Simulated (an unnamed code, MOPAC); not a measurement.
System: PbI (charge +1, singlet). SMILES: [I][Pb+]
Structure (B3LYP-D3(BJ)/def2-TZVP (unnamed code) minimum search):
```xyz
2

Pb     0.0000     0.0000    -1.0593
I      0.0000     0.0000     1.6389
```
Charge +1, spin multiplicity 1.

Wanted: vertical electron affinity to the doublet, in eV. Set-up: def2 sets with scalar-relativistic core potentials past Kr; each state is the SCF solution reached for its charge and spin; LANL2DZ with its own core potentials from Na on; no spin-orbit coupling; UHF or UKS for open shells. First-principles rows: single points at B3LYP-D3(BJ) geometries (unnamed code). Semi-empirical rows: differences of heats of formation at the shared geometry for vertical values. The spin state of an ion or metal species was assumed, not searched.

```csv
species,coefficient,"E at B3LYP/LANL2DZ (unnamed code), Eh","E at B3LYP/def2-TZVPD (unnamed code), Eh","heat of formation at MNDO (MOPAC), kcal/mol"
"charge 0, doublet",-1,-14.88463,-490.79001,27.15
"charge 1, singlet",+1,-14.63350,-490.54674,207.59
```

 1 Eh = 27.2114 eV and 1 eV = 23.0605 kcal/mol.

Work the quantity out at each level.


- B3LYP/LANL2DZ: the sum of coefficient times E is 0.25113 Eh, or 6.834 eV. Result: 6.83 eV.
- B3LYP/def2-TZVPD: the sum of coefficient times E is 0.24327 Eh, or 6.620 eV. Result: 6.62 eV.
- MNDO: the sum of coefficient times heat of formation is 180.44 kcal/mol, or 7.82 eV.
